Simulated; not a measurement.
Reaction (redistribution): `C[O][Zr]([NH2])([F])[I]` + `[NH2][Ti]([OH])([F])[F]` → `[NH2][Zr]([NH2])([F])[I]` + `C[O][Ti]([OH])([F])[F]`

Program: an electronic-structure code. Geometries: PBE0-D4/def2-TZVP. ΔE: electronic, gas phase. CCSD(T)/CBS adds triple-zeta CCSD(T) − MP2 to the extrapolated MP2 energy (def2 sets, frozen cores). Functionals use def2-TZVPP. B3LYP here is the variant with VWN-RPA as its local correlation; programs differ in this. def2 core potentials past Kr. For I, Ti, Zr outer-core shells are correlated without core-valence functions, which leaves a few kJ/mol of doubt a bond. Scalar relativity is left out up to krypton. Each species was taken in one conformer, which may not be the lowest.

```
             level  ΔE (kcal/mol)
            PBE-D4            1.8
          B3LYP-D4            2.5
            B2PLYP            2.5
               PBE            1.8
SCS-MP2/def2-TZVPP            2.9
   CCSD/def2-TZVPP            3.0
SCS-MP2/def2-QZVPP            3.2
      HF/CBS(def2)            3.4
```

Question: What does CCSD(T)/CBS give? (An estimate is asked.)

Answer: The calculation gave: +3.1 kcal/mol. The listed levels differ from it by -1.3, -0.6, -0.6, -1.3, -0.2, -0.1, 0.1, 0.3 kcal/mol.

Largest T1 diagnostic among the species: 0.024, so the coupled-cluster value is less sure than usual.

CCSD(T)/CBS has its own doubt, a few kJ/mol and more with outer-core shells, so smaller differences from it don't rank the levels.

Wall times of runs on species here (8 to 11 atoms): PBE-D4/def2-TZVPP single point (4 runs), 1 to 9 s each on 2 to 4 threads, plus one NVIDIA H100 GPU for one of the runs; PBE0-D4/def2-TZVP vibrational analysis (2 runs), 41 s to 2.6 min each on 2 to 4 threads, plus one NVIDIA H100 GPU for one of the runs. The processor was AMD EPYC 7R13 (where recorded). Some hosts and some GPUs were shared with other jobs. The program was a development build.
